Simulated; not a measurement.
C3H5BrO (`C[C@H]1O[C@@H]1Br`). The species carries charge 0 and has multiplicity 1. The geometry is a stationary point of PBE0-D4/def2-TZVP.

```xyz
10

C     0.063   -1.327    0.086
C     0.479    0.105    0.018
O     0.250    0.788   -1.226
C    -0.475    1.193   -0.121
Br   -0.088    2.934    0.601
H     0.782   -1.958   -0.442
H    -0.919   -1.471   -0.368
H     0.022   -1.659    1.126
H     1.434    0.361    0.472
H    -1.548    1.034   -0.147
```

Task: What is the dipole moment at PBE/def2-TZVPP? (Estimate.)

Result: the program gave: 2.53 D, with components (-0.41, -2.33, 0.90) D in this frame, pointing from negative to positive charge.

Task: And with r2SCAN, B3LYP, ωB97M-V? (An estimate is asked.)

Result: Computed: r2SCAN 2.66 D, B3LYP 2.61 D, ωB97M-V 2.60 D.

Task: Give the Mulliken charges with PBE, r2SCAN, ωB97M-V in def2-TZVPP. (Estimate.)

Result: The calculation gave: 
```json
{"atom": "C1", "PBE": "-0.22", "r2SCAN": "-0.12", "ωB97M-V": "-0.26"}
{"atom": "C2", "PBE": "0.04", "r2SCAN": "0.11", "ωB97M-V": "0.04"}
{"atom": "O3", "PBE": "-0.25", "r2SCAN": "-0.31", "ωB97M-V": "-0.30"}
{"atom": "C4", "PBE": "0.09", "r2SCAN": "0.15", "ωB97M-V": "0.06"}
{"atom": "Br5", "PBE": "-0.11", "r2SCAN": "-0.12", "ωB97M-V": "-0.08"}
{"atom": "H6", "PBE": "0.09", "r2SCAN": "0.06", "ωB97M-V": "0.11"}
{"atom": "H7", "PBE": "0.08", "r2SCAN": "0.04", "ωB97M-V": "0.09"}
{"atom": "H8", "PBE": "0.09", "r2SCAN": "0.05", "ωB97M-V": "0.10"}
{"atom": "H9", "PBE": "0.09", "r2SCAN": "0.07", "ωB97M-V": "0.12"}
{"atom": "H10", "PBE": "0.10", "r2SCAN": "0.08", "ωB97M-V": "0.12"}
```

B3LYP here is the variant with VWN-RPA as its local correlation; programs differ in this.

Wall-clock times of runs on this molecule (10 atoms): PBE0-D4/def2-TZVPP single point, 1.2 s; B97M-V/def2-TZVPP single point, 3.3 s; wB97M-V/def2-TZVPP single point, 4.3 s; PBE0-D4/def2-TZVP relaxation, 11 s; PBE0-D4/def2-TZVP vibrational analysis, 62 s. They ran on 4 threads of AMD EPYC 9R45. The hosts were shared with other jobs. The program was a development build.
